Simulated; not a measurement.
Basis-set extrapolation for CH$_{6}$B$_{2}$ClNO, SMILES `CB(N)B(O)Cl` (PBE0-D4/def2-TZVP geometry, frozen core, the Gaussian-basis code of the program). Multiplicity 1, RHF reference.

```
                      def2-TZVPP   def2-QZVPP
                 HF  -679.798258  -679.821165
    MP2 correlation    -1.011363    -1.089372
CCSD(T) correlation    -1.102932      not run
```

Energies in hartree. Use E(X) = E(∞) + A·exp(−7.88·√X) for Hartree–Fock and E(X) = E(∞) + B·X^(−2.97) for correlation, with X = 3 and 4, and add CCSD(T) minus MP2 of the smaller set to the MP2 limit.

Problem. What is the CCSD(T) energy at the basis-set limit?

Solution. HF limit: -679.821165 + (-0.022907) × 0.13774 = -679.82432. MP2 limit: -1.089372 + (-0.078009) × 0.74074 = -1.14716. Higher-order term: -1.102932 − (-1.011363) = -0.09157. Total: -681.06305 hartree, 425.0 kJ/mol below CCSD(T)/def2-TZVPP.

Wall times of runs on this molecule (12 atoms): PBE0-D4/def2-TZVPP single point, 3.8 s; MP2/def2-QZVPP single point, 31 s; PBE0-D4/def2-TZVP relaxation, 34 s; CCSD(T)/def2-TZVPP single point, 5.2 min. They ran on 4 threads (processor not recorded). The program was a development build.
